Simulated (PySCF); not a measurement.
C₃H₈BFO, SMILES COB(C)CF.

Geometry: PBE0-D3(BJ)/def2-SVP. The geometry has at least one imaginary mode, so it is a saddle point at that level. The structure was generated by enumeration, and PubChem lists no compound with its InChIKey, so it may never have been made. One conformer was computed; it need not be the lowest.

Calculation: PySCF with PBE/def2-TZVP.

Isolated molecule, no solvent.

```yaml
total_energy: -318.83380 hartree
highest_occupied_level: -6.57 eV
lowest_empty_level: -0.74 eV
orbital_gap: 5.83 eV
dipole_moment: 2.57 D
quadrupole, principal values (traceless, Buckingham form, about the centre of nuclear charge): -3.66, 1.38, 2.28 D·Å
mean_static_polarisability: 57.4 bohr³ (8.50 Å³)
polarisability_principal_values: 47.1, 58.3, 66.7 bohr³
```
